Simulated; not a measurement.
Reactions of C$_{2}$H$_{6}$S$_{2}$Si, SMILES `CS[Si]SC`.

Gas-phase electronic energies from the program, PBE0-D4/def2-TZVP geometries. CCSD(T)/CBS adds triple-zeta CCSD(T) − MP2 to the extrapolated MP2 energy (def2 sets, frozen cores). This one scheme is used for every species. DFT in def2-TZVPP. B3LYP here is the variant with VWN-RPA as its local correlation; programs differ in this. Elements past krypton have def2 core potentials. For Hf outer-core shells are correlated without core-valence functions, which leaves a few kJ/mol of doubt a bond. Each species was taken in one conformer, which may not be the lowest.

```csv
reaction,MP2/CBS(def2) (eV),B3LYP-D4 (eV),ωB97X-V (eV),PBE-D4 (eV)
`CS[Si]SC` + `C[N](C)[Hf]([F])([F])[F]` → `CC[N](C)[Hf]([F])([F])[F]` + `CS[Si]S`,-0.43,-0.38,-0.46,-0.37
`CS[Si]SC` + `O[Si](Cl)(Cl)Cl` → `CO[Si](Cl)(Cl)Cl` + `CS[Si]S`,0.21,0.11,0.07,0.18
`CS[Si]SC` + `F[SiH](Cl)Cl` → `CS[Si]Cl` + `CS[SiH](F)Cl`,-0.12,-0.15,-0.18,-0.14
`CS[Si]SC` + `[F][Al]([SiH3])[SH]` → `C[S][Al]([F])[SiH3]` + `CS[Si]S`,-0.16,-0.14,-0.18,-0.15
`CS[Si]SC` + `C[N](C)[Hf]([OH])([Cl])[N](C)C` → `C[O][Hf]([Cl])([N](C)C)[N](C)C` + `CS[Si]S`,0.20,0.09,0.06,0.14
```

Q: Give the CCSD(T)/CBS values in the same order. (Best estimate.)

A: the program gave: -0.44, 0.16, -0.12, -0.15, 0.14 eV.

Largest T1 diagnostic: 0.015, for `C[N](C)[Hf]([F])([F])[F]`.

Wall times of runs on species here: PBE0-D4/def2-TZVP vibrational analysis (8 runs), 53 s to 3.6 min each. They ran on 2 to 4 threads of various AMD EPYC and Arm Neoverse processors (where recorded), plus one NVIDIA H100 GPU for 2 of the runs. Some shared hosts and GPUs; development build.
